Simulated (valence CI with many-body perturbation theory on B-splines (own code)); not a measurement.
Values are calculated unless marked as measured or tabulated.
Energy levels of Rn LV

Level of theory: valence CI with perturbative core correlation (CI+MBPT): four valence electrons over a frozen Dirac-Fock core [Ar] 3d10, radial functions for each j: 9 s, 9 p, 8 d, 6 f, 3 g, 1 h, with the one-electron correlation potential Σ1 (screened to all orders), the two-electron term Σ2, the three-electron term Σ3, Breit, model QED; selected single and double excitations, second order for the rest, scaled by the run's own slope (own B-spline code, finite nucleus).

The last digits are not significant, and no measured levels were compared; by estimate large intervals hold to a few tenths of a per cent, small ones and those within an open d or f shell to about a per cent.

Levels 1 to 35 of 35, with energies above the lowest level, (4s^2 4p1/2^2) J=0. "Leading %" is the weight of the configuration and term that name the level; weights of strongly mixed levels are sums over their largest components and can fall short, so below about 35 % the name and the second component can differ from the true leading terms, or belong to a minority configuration. In the jj column 3d3/2^4 stands for four electrons in 3d with j = 3/2.

```tsv
No.	Configuration	Term	J	E (× 10³ cm⁻¹)	Leading %	Second component	Leading jj	g
1	4s2.4p2	3P	0	0.00	69	31 % 4s2.4p2 1S	4s^2 4p1/2^2 (100 %)	
2	4s2.4p2	3P	1	1696.4	100		4s^2 4p1/2 4p3/2 (100 %)	1.494
3	4s2.4p2	1D	2	1739.1	65	35 % 4s2.4p2 3P	4s^2 4p1/2 4p3/2 (99 %)	1.167
4	4s.4p3	3P°	2	2735.0	47	27 % 4s.4p3 5S°	4s 4p1/2^2 4p3/2 (98 %)	1.531
5	4s.4p3	3D°	1	2881.0	32	28 % 4s.4p3 1P°	4s 4p1/2^2 4p3/2 (94 %)	1.096
6	4s2.4p.4d	3F°	2	3277.1	75	20 % 4s2.4p.4d 1D°	4s^2 4p1/2 4d3/2 (99 %)	0.756
7	4s2.4p.4d	3D°	1	3466.6	50	28 % 4s2.4p.4d 1P°	4s^2 4p1/2 4d3/2 (94 %)	0.846
8	4s2.4p2	3P	2	3468.4	64	35 % 4s2.4p2 1D	4s^2 4p3/2^2 (99 %)	1.318
9	4s2.4p2	1S	0	3560.5	68	31 % 4s2.4p2 3P	4s^2 4p3/2^2 (99 %)	
10	4s2.4p.4d	3P°	2	3734.8	46	33 % 4s2.4p.4d 3D°	4s^2 4p1/2 4d5/2 (97 %)	1.292
11	4s2.4p.4d	3F°	3	3744.1	51	26 % 4s2.4p.4d 1F°	4s^2 4p1/2 4d5/2 (98 %)	1.111
12	4s.4p2.4d	3D	1	4327.8	44	38 % 4s.4p2.4d 5F	4s 4p1/2^2 4d3/2 (99 %)	0.448
13	4s.4p2.4d	3D	2	4366.2	30	19 % 4s.4p2.4d 5F	4s 4p1/2^2 4d3/2 (97 %)	1.133
14	4s.4p3	3D°	2	4394.0	49	46 % 4s.4p3 5S°	4s 4p1/2 4p3/2^2 (97 %)	1.545
15	4s.4p3	3D°	3	4482.8	96		4s 4p1/2 4p3/2^2 (96 %)	1.319
16	4s.4p3	3P°	0	4539.9	95	4 % 4s2.4p.4d 3P°	4s 4p1/2 4p3/2^2 (95 %)	
17	4s.4p3	3P°	1	4615.6	44	20 % 4s.4p3 3D°	4s 4p1/2 4p3/2^2 (95 %)	1.295
18	4s.4p3	1D°	2	4631.5	70	15 % 4s.4p3 3D°	4s 4p1/2 4p3/2^2 (92 %)	1.084
19	4s.4p3	3S°	1	4646.1	36	23 % 4s.4p3 3D°	4s 4p1/2 4p3/2^2 (98 %)	1.349
20	4s.4p2.4d	3D	3	4760.0	35	19 % 4s.4p2.4d 5D	4s 4p1/2^2 4d5/2 (97 %)	1.346
21	4s.4p2.4d	3F	2	4839.9	27	22 % 4s.4p2.4d 1D	4s 4p1/2^2 4d5/2 (96 %)	1.031
22	4s2.4p.4d	3D°	2	5134.8	49	22 % 4s2.4p.4d 1D°	4s^2 4p3/2 4d3/2 (91 %)	1.050
23	4s2.4p.4d	3F°	3	5153.2	46	36 % 4s2.4p.4d 1F°	4s^2 4p3/2 4d3/2 (96 %)	1.090
24	4s2.4p.4d	3P°	1	5153.5	55	36 % 4s2.4p.4d 3D°	4s^2 4p3/2 4d3/2 (95 %)	1.108
25	4s2.4p.4d	3P°	0	5154.3	95	4 % 4s.4p3 3P°	4s^2 4p3/2 4d3/2 (95 %)	
26	4s2.4p.4d	3F°	4	5395.9	99		4s^2 4p3/2 4d5/2 (99 %)	1.243
27	4s2.4p.4d	3P°	2	5445.2	44	40 % 4s2.4p.4d 1D°	4s^2 4p3/2 4d5/2 (96 %)	1.240
28	4s2.4p.4f	3G	3	5446.2	71	19 % 4s2.4p.4f 1F	4s^2 4p1/2 4f5/2 (97 %)	0.820
29	4s2.4p.4f	3F	2	5506.9	46	30 % 4s2.4p.4f 1D	4s^2 4p1/2 4f5/2 (97 %)	0.875
30	4s2.4p.4d	3D°	3	5572.3	61	37 % 4s2.4p.4d 1F°	4s^2 4p3/2 4d5/2 (96 %)	1.201
31	4s2.4p.4f	3D	3	5592.4	51	30 % 4s2.4p.4f 3F	4s^2 4p1/2 4f7/2 (97 %)	1.196
32	4s2.4p.4f	3G	4	5594.5	43	29 % 4s2.4p.4f 1G	4s^2 4p1/2 4f7/2 (97 %)	1.081
33	4s2.4p.4d	1P°	1	5603.9	63	24 % 4s2.4p.4d 3P°	4s^2 4p3/2 4d5/2 (97 %)	1.070
34	4p4	3P	2	5664.3	59	28 % 4p4 1D	4p1/2^2 4p3/2^2 (87 %)	1.301
35	4p4	1S	0	5743.5	56	31 % 4p4 3P	4p1/2^2 4p3/2^2 (87 %)
```

The ionisation energy to 4s2.4p 2P°_1/2 of the next ion comes out as 3435 eV (NIST: 3433 ± 5 eV (theoretical)). All 35 levels together are meant to be complete up to 5816.0 × 10³ cm⁻¹.

Time and hardware: the calculation behind this took 40 s on one thread of Intel Xeon 6975P-C (Granite Rapids). The host was shared with other jobs.
